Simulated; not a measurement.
`O[SiH2]/C(O)=C\Cl` + CH₄ → `C/C(O)=C/Cl` + `O[SiH3]`  (formal exchange of groups at a C–Si bond)

Calculated with an electronic-structure code (gas phase, PBE0-D4/def2-TZVP geometries, no zero-point term in ΔE). CCSD(T)/CBS adds triple-zeta CCSD(T) − MP2 to the extrapolated MP2 energy (def2 sets, frozen cores). This one scheme is used for every species. Double bonds are as drawn, so ΔE can hold a change between cis and trans. Functionals use def2-TZVPP. B3LYP here is the variant with VWN-RPA as its local correlation; programs differ in this. One conformer a species, not always the lowest.

`O[SiH2]/C(O)=C\Cl`:

Cartesian coordinates in Å:
```
O -1.718 0.997 -0.546
Si -0.484 -0.037 -0.948
C 0.425 -0.025 0.692
O -0.085 0.737 1.694
C 1.535 -0.732 0.892
Cl 2.170 -1.695 -0.391
H -2.389 1.224 -1.188
H -1.002 -1.378 -1.315
H 0.329 0.504 -2.066
H -0.882 1.169 1.360
H 2.099 -0.763 1.815
```

CH₄:

Cartesian coordinates in Å:
```
C 0.000 0.000 0.000
H -0.680 -0.344 -0.779
H -0.335 -0.376 0.966
H 0.011 1.089 0.018
H 1.004 -0.370 -0.206
```

`C/C(O)=C/Cl`:

Cartesian coordinates in Å:
```
C -1.031 -0.608 0.603
C 0.228 -0.070 0.032
O 1.323 -0.733 0.447
C 0.265 0.965 -0.808
Cl 1.771 1.538 -1.435
H -0.999 -0.557 1.695
H -1.149 -1.659 0.327
H -1.894 -0.048 0.247
H 2.097 -0.326 0.034
H -0.610 1.498 -1.142
```

`O[SiH3]`:

Cartesian coordinates in Å:
```
O -0.661 0.751 0.801
Si 0.042 -0.289 -0.267
H -0.096 1.379 1.252
H 0.711 0.437 -1.381
H -1.056 -1.127 -0.800
H 1.060 -1.151 0.395
```

(1) Is it downhill or uphill in electronic energy at CCSD(T)/CBS, and by how much? (An estimate is asked.)

(2) What do these levels give: PBE-D4, r2SCAN-D4, PBE0-D4, ωB97X-V, PBE, r2SCAN, PBE0, B3LYP, MP2/def2-TZVPP, CCSD/def2-TZVPP, HF/def2-QZVPP, CCSD/CBS(def2)? (Best estimate.)

Largest T1 diagnostic among the species: 0.012.

## Answers

(1) The program gave: Uphill: ΔE = +0.19 eV.

(2) The calculation gave: PBE-D4 0.23, r2SCAN-D4 0.21, PBE0-D4 0.18, ωB97X-V 0.17, PBE 0.18, r2SCAN 0.20, PBE0 0.14, B3LYP 0.15, MP2/def2-TZVPP 0.18, CCSD/def2-TZVPP 0.15, HF/def2-QZVPP 0.01, CCSD/CBS(def2) 0.16 eV.

In def2-TZVPP, CCSD(T) changes the Hartree–Fock value by +0.16 eV (the triples alone add +0.03 eV) and MP2 changes it by +0.16 eV. From PBE to PBE0 (25 % exact exchange), in def2-TZVPP and without D4, ΔE moves by −0.04 eV. The D4 term adds +0.07 eV with B3LYP and +0.04 eV with PBE0; it sums over pairs of atoms, weighted by their polarisabilities, and B3LYP, whose exchange is more repulsive, gets the larger term.

Wall-clock times of runs on species here (5 to 11 atoms): PBE-D4/def2-TZVPP single point (4 runs), 0.3 to 3.7 s each; r2SCAN-D4/def2-TZVPP single point (4 runs), 0.6 to 6.5 s each; wB97X-V/def2-TZVPP single point (4 runs), 0.75 to 11 s each; PBE0-D4/def2-TZVP relaxation (4 runs), 0.85 to 36 s each; MP2/def2-QZVPP single point (3 runs), 4.3 to 42 s each; PBE0-D4/def2-TZVP vibrational analysis (3 runs), 1.7 to 89 s each. They ran on 2 to 4 threads of Arm Neoverse V1 or Intel Xeon 6975P-C (where recorded). Some hosts were shared with other jobs. The program was a development build.
